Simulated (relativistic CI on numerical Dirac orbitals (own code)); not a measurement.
Radial Dirac CI calculation of Cr XIX.

Command:

```sh
python run_levels.py task.json out
```

Input:

```
atom Cr  Z=24  charge=18  electrons=6
nucleus A=52  rms_radius_fm=3.6452
hamiltonian dirac-coulomb  breit=on  qed=off  c_scale=1
orbitals kli  potential=per-configuration
slater_scale 1
correlation none
mixing on
grid step=0.008 r_max=5.7
scf mixing=0.4 start=green max_iterations=150 tolerance=2e-08 node_fill=0.05
configurations
  [He] 2s2 2p2
  [He] 2s 2p3
end
```

Output:

```
SCF 1: [He] 2s2 2p2
 iter      energy (Ha)   residual   last orbital (Ha)
    1      -791.627429   1.70e+00    -63.45450
    2      -793.413881   9.96e-01    -58.05084
    3      -794.358100   1.30e-02    -51.02797
    4      -794.358123   8.52e-03    -51.01214
    5      -794.358144   5.78e-05    -50.94438
    6      -794.358144   3.64e-05    -50.94459
    7      -794.358144   9.04e-08    -50.94464
    8      -794.358144   2.26e-08    -50.94464
    9      -794.358144   4.91e-10    -50.94464
SCF 2: [He] 2s 2p3
 iter      energy (Ha)   residual   last orbital (Ha)
    1      -788.393998   1.77e+00    -63.45450
    2      -790.425200   1.04e+00    -57.80437
    3      -791.493372   2.43e-02    -50.42355
    4      -791.494016   6.79e-03    -50.49535
    5      -791.494039   8.25e-05    -50.44178
    6      -791.494039   4.41e-05    -50.44208
    7      -791.494039   3.51e-07    -50.44241
    8      -791.494039   3.67e-08    -50.44241
    9      -791.494039   2.61e-10    -50.44241
orbital energies (Ha): 1s -252.6180  2s -53.8712  2p1/2 -51.3419  2p3/2 -50.9446
configuration averages (Ha): Dirac-Coulomb, Breit, QED
  2s2 2p2                       -794.358144    0.252120    0.000000
  2s 2p3                        -791.494039    0.255363    0.000000
levels: no., configuration, term, J, E (cm-1), weight
   1 2s2 2p2                3P   0                0.0  0.94
   2 2s2 2p2                3P   1            45588.4  1.00
   3 2s2 2p2                3P   2            81034.1  0.84
   4 2s2 2p2                1D   2           185664.5  0.84
   5 2s2 2p2                1S   0           335708.2  0.94
   6 2s 2p3                 5S*  2           376731.7  0.98
   7 2s 2p3                 3D*  2           659101.4  0.87
   8 2s 2p3                 3D*  1           660539.6  0.89
   9 2s 2p3                 3D*  3           674297.0  1.00
  10 2s 2p3                 3P*  0           775645.9  1.00
  11 2s 2p3                 3P*  1           780905.2  0.89
  12 2s 2p3                 3P*  2           791577.6  0.82
  13 2s 2p3                 3S*  1           959081.4  0.85
  14 2s 2p3                 1D*  2           976589.8  0.96
lowest total energy -794.654602 Ha
end: converged
```

Against the reference input this run has: QED terms off, grid step 0.008. The reference run ends at -794.417519 Ha with Breit and QED terms.
